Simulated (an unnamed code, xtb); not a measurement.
One start, two levels: YBr3, start shape: trigonal planar.

```xyz
4

Y      0.0000     0.0000     0.0000
Br    -0.1690     2.3562    -2.1627
Br    -2.5493    -0.7002     1.8078
Br     2.7183    -1.6559     0.3549
```
Charge 0, spin multiplicity 1.

With GFN2-xTB in xtb the first stationary point (first-order saddle, 80i cm⁻¹; D3h, trigonal planar, probably held by the symmetry of the start) lies 18.4 kcal/mol below the start; after following the imaginary mode down by a further 18.0 kcal/mol, the intended bonds are there, in a shape that is pyramidal, angles summing to 280°; point group C3v.

**Question.** What does PBE0-D3(BJ)/def2-TZVP with def2 ECPs, restricted as run in the unnamed code give from the same start?

**Answer.** The same connectivity: the first stationary point (not tested (no Hessian)) lies 82.5 kcal/mol below the start; the intended bonds are there, in a shape that is trigonal planar; point group D3h.
Bond lengths (Å): Y1–Br2 2.586, Y1–Br3 2.586, Y1–Br4 2.586; angles (°): Br2–Y1–Br3 120.0, Br2–Y1–Br4 120.0, Br3–Y1–Br4 120.0.  Bonds are judged by distance (1.2 times the sum of covalent radii, 1.32 for bridging hydrogen, 1.5 where pieces are held stiffly; atoms across a flat four-ring of two O, N, S or halogen bridges, and doubly bridged s-block atoms, are not joined).
